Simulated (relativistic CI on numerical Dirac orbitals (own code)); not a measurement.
## Electric-dipole transitions in Cf L

Calculated at this level of theory: Dirac-Coulomb-Breit CI, separate exchange-only KLI orbitals for each configuration, QED by a radiative potential, unscaled Slater integrals (own radial code, finite nucleus).

Configurations in the expansion (outside the closed core [Ar] 3d10): 4s²4p⁶4d¹⁰4f³, 4s²4p⁶4d⁹4f⁴, 4s²4p⁶4d¹⁰4f²5s, 4s²4p⁵4d¹⁰4f⁴, 4s²4p⁶4d¹⁰4f²5p, 4s²4p⁶4d¹⁰4f5s², 4s4p⁶4d¹⁰4f⁴, 4s²4p⁶4d⁹4f³5s, 4s²4p⁶4d¹⁰4f5s5p, 4s²4p⁶4d¹⁰4f²5d, 4s²4p⁶4d⁹4f²5s², 4s²4p⁶4d¹⁰4f²6s, 4s4p⁶4d¹⁰4f²5s². Levels of other configurations are missing.

| λ vac (nm) | Lower | Upper | A (s⁻¹) | E lower (Ry) | E upper (Ry) |
| --- | --- | --- | --- | --- | --- |
| 3.2684 | 4s²4p⁶4d¹⁰4f³ ⁴I°9/2 [1] | 4s²4p⁶4d⁹4f⁴ ⁴F7/2 [194] | 5.24e+09 | 0.0000 | 27.8809 |
| 3.2704 | 4s²4p⁶4d¹⁰4f³ ⁴I°9/2 [1] | 4s²4p⁶4d⁹4f⁴ ⁴G11/2 [191] | 1.64e+10 | 0.0000 | 27.8640 |
| 3.2737 | 4s²4p⁶4d¹⁰4f³ ⁴I°9/2 [1] | 4s²4p⁶4d⁹4f⁴ ⁴H9/2 [186] | 1.62e+10 | 0.0000 | 27.8357 |
| 3.2853 | 4s²4p⁶4d¹⁰4f³ ⁴I°9/2 [1] | 4s²4p⁶4d⁹4f⁴ ²G9/2 [177] | 5.12e+09 | 0.0000 | 27.7374 |
| 3.2905 | 4s²4p⁶4d¹⁰4f³ ⁴I°9/2 [1] | 4s²4p⁶4d⁹4f⁴ ⁴I9/2 [172] | 9.52e+11 | 0.0000 | 27.6935 |
| 3.2914 | 4s²4p⁶4d¹⁰4f³ ⁴I°9/2 [1] | 4s²4p⁶4d⁹4f⁴ ²I11/2 [171] | 1.04e+10 | 0.0000 | 27.6866 |
| 3.3061 | 4s²4p⁶4d¹⁰4f³ ⁴I°9/2 [1] | 4s²4p⁶4d⁹4f⁴ ²G9/2 [160] | 7.25e+09 | 0.0000 | 27.5630 |
| 3.3071 | 4s²4p⁶4d¹⁰4f³ ⁴I°9/2 [1] | 4s²4p⁶4d⁹4f⁴ ⁴G7/2 [158] | 3.25e+10 | 0.0000 | 27.5549 |
| 3.3092 | 4s²4p⁶4d¹⁰4f³ ⁴I°9/2 [1] | 4s²4p⁶4d⁹4f⁴ ⁴H11/2 [156] | 4.36e+09 | 0.0000 | 27.5371 |
| 3.3128 | 4s²4p⁶4d¹⁰4f³ ⁴I°9/2 [1] | 4s²4p⁶4d⁹4f⁴ ⁴I9/2 [152] | 4.33e+09 | 0.0000 | 27.5072 |
| 3.3189 | 4s²4p⁶4d¹⁰4f³ ⁴I°9/2 [1] | 4s²4p⁶4d⁹4f⁴ ⁴G9/2 [147] | 4.30e+09 | 0.0000 | 27.4572 |
| 3.3208 | 4s²4p⁶4d¹⁰4f³ ⁴I°9/2 [1] | 4s²4p⁶4d⁹4f⁴ ⁴H7/2 [145] | 5.63e+11 | 0.0000 | 27.4409 |
| 3.3320 | 4s²4p⁶4d¹⁰4f³ ⁴I°9/2 [1] | 4s²4p⁶4d⁹4f⁴ ²G9/2 [141] | 3.84e+10 | 0.0000 | 27.3491 |
| 3.3390 | 4s²4p⁶4d¹⁰4f³ ²D°3/2 [2] | 4s²4p⁶4d⁹4f⁴ ⁴F5/2 [199] | 1.64e+10 | 0.6248 | 27.9160 |
| 3.3400 | 4s²4p⁶4d¹⁰4f³ ²D°3/2 [2] | 4s²4p⁶4d⁹4f⁴ ²F5/2 [197] | 3.07e+10 | 0.6248 | 27.9082 |
| 3.3400 | 4s²4p⁶4d¹⁰4f³ ⁴I°9/2 [1] | 4s²4p⁶4d⁹4f⁴ ⁴H7/2 [136] | 6.22e+09 | 0.0000 | 27.2833 |
| 3.3480 | 4s²4p⁶4d¹⁰4f³ ⁴I°9/2 [1] | 4s²4p⁶4d⁹4f⁴ ⁴G7/2 [130] | 3.20e+10 | 0.0000 | 27.2182 |
| 3.3525 | 4s²4p⁶4d¹⁰4f³ ²D°3/2 [2] | 4s²4p⁶4d⁹4f⁴ ²F5/2 [184] | 5.90e+10 | 0.6248 | 27.8067 |
| 3.3618 | 4s²4p⁶4d¹⁰4f³ ⁴I°9/2 [1] | 4s²4p⁶4d⁹4f⁴ ⁴F7/2 [121] | 1.29e+10 | 0.0000 | 27.1068 |
| 3.3623 | 4s²4p⁶4d¹⁰4f³ ²D°3/2 [2] | 4s²4p⁶4d⁹4f⁴ ⁴P1/2 [175] | 6.85e+10 | 0.6248 | 27.7269 |
| 3.3726 | 4s²4p⁶4d¹⁰4f³ ⁴I°9/2 [1] | 4s²4p⁶4d⁹4f⁴ ²G9/2 [117] | 9.48e+09 | 0.0000 | 27.0199 |
| 3.3768 | 4s²4p⁶4d¹⁰4f³ ²D°3/2 [2] | 4s²4p⁶4d⁹4f⁴ ⁴F3/2 [162] | 6.65e+10 | 0.6248 | 27.6107 |
| 3.3855 | 4s²4p⁶4d¹⁰4f³ ²D°3/2 [2] | 4s²4p⁶4d⁹4f⁴ ²F5/2 [157] | 1.04e+10 | 0.6248 | 27.5412 |
| 3.3892 | 4s²4p⁶4d¹⁰4f³ ²D°3/2 [2] | 4s²4p⁶4d⁹4f⁴ ⁴P3/2 [153] | 3.52e+10 | 0.6248 | 27.5118 |
| 3.4206 | 4s²4p⁶4d¹⁰4f³ ⁴I°9/2 [1] | 4s²4p⁶4d⁹4f⁴ ⁴I9/2 [106] | 1.01e+10 | 0.0000 | 26.6403 |
| 3.4270 | 4s²4p⁶4d¹⁰4f³ ⁴G°5/2 [3] | 4s²4p⁶4d⁹4f⁴ ⁴F3/2 [162] | 2.05e+10 | 1.0200 | 27.6107 |
| 3.4281 | 4s²4p⁶4d¹⁰4f³ ²D°3/2 [2] | 4s²4p⁶4d⁹4f⁴ ⁴D1/2 [126] | 3.05e+10 | 0.6248 | 27.2073 |
| 3.4398 | 4s²4p⁶4d¹⁰4f³ ⁴G°5/2 [3] | 4s²4p⁶4d⁹4f⁴ ⁴P3/2 [153] | 1.68e+10 | 1.0200 | 27.5118 |
| 3.4458 | 4s²4p⁶4d¹⁰4f³ ⁴I°11/2 [4] | 4s²4p⁶4d⁹4f⁴ ⁴H9/2 [186] | 6.35e+09 | 1.3900 | 27.8357 |
| 3.4490 | 4s²4p⁶4d¹⁰4f³ ⁴G°5/2 [3] | 4s²4p⁶4d⁹4f⁴ ⁴H7/2 [145] | 4.09e+10 | 1.0200 | 27.4409 |
| 3.4738 | 4s²4p⁶4d¹⁰4f³ ²D°3/2 [2] | 4s²4p⁶4d⁹4f⁴ ²F5/2 [114] | 1.18e+10 | 0.6248 | 26.8574 |
| 3.4757 | 4s²4p⁶4d¹⁰4f³ ⁴I°11/2 [4] | 4s²4p⁶4d⁹4f⁴ ⁴H13/2 [161] | 4.67e+09 | 1.3900 | 27.6085 |
| 3.4890 | 4s²4p⁶4d¹⁰4f³ ²G°9/2 [5] | 4s²4p⁶4d⁹4f⁴ ⁴H9/2 [186] | 6.78e+09 | 1.7173 | 27.8357 |
| 3.5090 | 4s²4p⁶4d¹⁰4f³ ²G°9/2 [5] | 4s²4p⁶4d⁹4f⁴ ²I11/2 [171] | 5.25e+09 | 1.7173 | 27.6866 |
| 3.5162 | 4s²4p⁶4d¹⁰4f³ ⁴G°5/2 [3] | 4s²4p⁶4d⁹4f⁴ ²F7/2 [115] | 1.05e+10 | 1.0200 | 26.9359 |
| 3.5244 | 4s²4p⁶4d¹⁰4f³ ²G°7/2 [9] | 4s²4p⁶4d⁹4f⁴ ⁴H9/2 [186] | 1.69e+10 | 1.9799 | 27.8357 |
| 3.5259 | 4s²4p⁶4d¹⁰4f³ ⁴I°11/2 [4] | 4s²4p⁶4d⁹4f⁴ ⁴H9/2 [133] | 6.34e+09 | 1.3900 | 27.2352 |
| 3.5274 | 4s²4p⁶4d¹⁰4f³ ²G°7/2 [9] | 4s²4p⁶4d⁹4f⁴ ²G9/2 [185] | 7.97e+09 | 1.9799 | 27.8136 |
| 3.5293 | 4s²4p⁶4d¹⁰4f³ ²G°9/2 [5] | 4s²4p⁶4d⁹4f⁴ ⁴H11/2 [156] | 1.00e+10 | 1.7173 | 27.5371 |
| 3.5432 | 4s²4p⁶4d¹⁰4f³ ²L°15/2 [10] | 4s²4p⁶4d⁹4f⁴ ²L17/2 [200] | 5.01e+09 | 2.2080 | 27.9264 |
| 3.5439 | 4s²4p⁶4d¹⁰4f³ ⁴I°9/2 [1] | 4s²4p⁶4d⁹4f⁴ ⁴H7/2 [61] | 6.84e+09 | 0.0000 | 25.7137 |
| 3.5540 | 4s²4p⁶4d¹⁰4f³ ²L°15/2 [10] | 4s²4p⁶4d⁹4f⁴ ⁴K17/2 [188] | 1.27e+10 | 2.2080 | 27.8488 |
| 3.5673 | 4s²4p⁶4d¹⁰4f³ ⁴F°5/2 [7] | 4s²4p⁶4d⁹4f⁴ ²F7/2 [149] | 8.12e+09 | 1.9519 | 27.4971 |
| 3.5850 | 4s²4p⁶4d¹⁰4f³ ⁴D°5/2 [13] | 4s²4p⁶4d⁹4f⁴ ⁴F7/2 [194] | 1.23e+10 | 2.4622 | 27.8809 |
| 3.8489 | 4s²4p⁶4d¹⁰4f³ ²L°15/2 [10] | 4s²4p⁶4d⁹4f⁴ ⁴L17/2 [66] | 3.60e+09 | 2.2080 | 25.8838 |

Terms are leading LS components. Brackets give the number of a level in order of energy, since labels repeat. The list gives strong lines, with weight on those to low levels, without lines whose two gauges differ by over a factor of 2.5, among the lowest 200 of 2977 levels, so that lines to higher ones, which can be the strongest, are missing. Levels whose partners in the same complex of configurations lie outside the list can be far off, and so can their lines. Rates are taken at the computed energies, electric ones in the length gauge.

At this charge energies of transitions that change n are usually good to better than 1 %, and those within a shell (Δn = 0) to a few per cent.

LS names give the leading component of a level, which can be under half, so a name can repeat, a term be missing and a line seem to break the LS rules.

The run behind this needed 1.6 s (wall time) on one thread (processor not recorded).
